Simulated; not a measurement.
Values are calculated unless marked as measured or tabulated.
Effect of the nuclear size on neutral mendelevium, [Rn] 5f13 7s2. Code: a radial shooting solver on a logarithmic mesh with Libxc functionals. Model: Dirac Kohn-Sham, relativistic LDA (MacDonald-Vosko exchange, VWN5 correlation), spin-unpolarised, spherical densities, finite nucleus; open shells are shared between the two j in proportion to 2j + 1; Fermi nuclear charge, rms radius 5.89 fm. The rms radius is varied about that value; shifts are against it.

rms radius (fm)  total energy shift (eV)  density at nucleus (e/bohr^3)  1s1/2 shift (meV)  2s1/2 shift (meV)  5p1/2 shift (meV)  6s1/2 shift (meV)  6p1/2 shift (meV)  7s1/2 shift (meV)  7p1/2 (empty) shift (meV)
5.0201                              -240                      1.458e+07             -89400             -16600              -28.1              -57.3             -0.625              -2.40                       1.59
5.462                               -120                      1.373e+07             -44600              -8310              -14.0              -28.6             -0.318              -1.20                      0.792
5.8921                                 0                      1.302e+07              0.000              0.000              0.000              0.000              0.000              0.000                      0.000
6.4342                               155                      1.223e+07              57600              10700               18.2               36.9              0.426               1.54                      -1.02
7.3357                               420                      1.114e+07             157000              29100               49.8                100               1.20               4.19                      -2.77

Slopes of the eigenvalues against <r^2> in GHz/fm^2, as finite differences over the two radii next to the reference (eigenvalue slopes, not the field-shift constants of lines): 1s1/2 2140000, 2s1/2 398000, 5p1/2 675, 6s1/2 1370, 6p1/2 15.5, 7s1/2 57.3, 7p1/2 (empty) -37.9.

Cost: 5 timed runs behind this took 0.25 s of wall time each, on one thread (processor not recorded).
